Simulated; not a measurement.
Consider the formal exchange of groups at the Si–Si bond: `N[SiH]([SiH3])[SeH]` + CH₄ → `C[SiH](N)[SeH]` + SiH₄.

Gas-phase electronic energies from the program, PBE0-D4/def2-TZVP geometries. CCSD(T)/CBS is the MP2 limit (def2-TZVPP, def2-QZVPP) plus CCSD(T) − MP2 in def2-TZVPP, frozen cores. This one scheme is used for every species. DFT in def2-TZVPP. B3LYP here is the variant with VWN-RPA as its local correlation; programs differ in this. For Se outer-core shells are correlated without core-valence functions, which leaves a few kJ/mol of doubt a bond. Scalar relativity is left out up to krypton. Each species was taken in one conformer, which may not be the lowest.

```tsv
level	ΔE (kJ/mol)
r2SCAN-D4	0.8
B3LYP-D4	0.4
r2SCAN	0.4
B3LYP	-2.2
MP2/def2-TZVPP	-9.9
SCS-MP2/def2-TZVPP	-10.8
CCSD(T)/def2-TZVPP	-5.5
HF/CBS(def2)	-14.0
```

Task: What does CCSD(T)/CBS give? (Best estimate.)

Result: Computed: -3.8 kJ/mol. The listed levels differ from it by 4.6, 4.2, 4.2, 1.6, -6.1, -7.0, -1.7, -10.2 kJ/mol.

Largest T1 diagnostic among the species: 0.011.

In def2-TZVPP, CCSD(T) changes the Hartree–Fock value by +7.9 kJ/mol (the triples alone add +1.6 kJ/mol) and MP2 changes it by +3.4 kJ/mol. From PBE to PBE0 (25 % exact exchange), in def2-TZVPP and without D4, ΔE moves by −4.5 kJ/mol.

CCSD(T)/CBS has its own doubt, a few kJ/mol and more with outer-core shells, so smaller differences from it don't rank the levels.

Wall times of runs on species here (5 to 11 atoms): PBE0-D4/def2-TZVPP single point (4 runs), 0.25 to 3.1 s each; B3LYP-D4/def2-TZVPP single point (4 runs), 0.4 to 4.8 s each; PBE0-D4/def2-TZVP relaxation (4 runs), 0.85 to 32 s each; CCSD(T)/def2-TZVPP single point (4 runs), 0.55 s to 2.7 min each. They ran on 2 to 4 threads of Arm Neoverse V2 or Intel Xeon Platinum 8488C (where recorded). Some hosts were shared, so the times are rough. The program was a development build.
